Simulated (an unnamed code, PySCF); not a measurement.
Input for the unnamed code:
Unnamed-code input:
```yaml
crystal:
  periodic: [false, false, false]
  atoms:
    - {symbol: C, position_ang: [-1.42861243, 0.33096091, 0.08648613]}
    - {symbol: S, position_ang: [0.21770956, -0.49266855, -0.16966695]}
    - {symbol: O, position_ang: [1.29026611, 0.55739148, 0.22489772]}
    - {symbol: H, position_ang: [-1.54065635, 0.62062658, 1.13092353]}
    - {symbol: H, position_ang: [-2.18846385, -0.39716180, -0.18745496]}
    - {symbol: H, position_ang: [-1.50468712, 1.21433476, -0.54689589]}
basis:
  gaussian:
    orbitals: aug-cc-pVDZ
total_charge: -1
magnetization: {spin_polarized: false}
correlation: {method: mp2, electrons: outside_noble_gas}
accuracy: high
```

Give the equivalent PySCF input.

This is not unique; one that fits is 
```python
from pyscf import gto, scf, mp

mol = gto.Mole()
mol.atom = '''
    C    -1.42861243    0.33096091    0.08648613
    S     0.21770956   -0.49266855   -0.16966695
    O     1.29026611    0.55739148    0.22489772
    H    -1.54065635    0.62062658    1.13092353
    H    -2.18846385   -0.39716180   -0.18745496
    H    -1.50468712    1.21433476   -0.54689589
'''
mol.basis = 'aug-cc-pvdz'
mol.charge = -1
mol.verbose = 3
mol.build()

mf = scf.RHF(mol)
mf.kernel()

pt = mp.MP2(mf, frozen=7)
pt.kernel()
print('E(MP2) = %.10f' % pt.e_tot)
```

Both were run: the unnamed code gave -512.489927 Eh and PySCF -512.489927 Eh, 0.000 mEh apart.
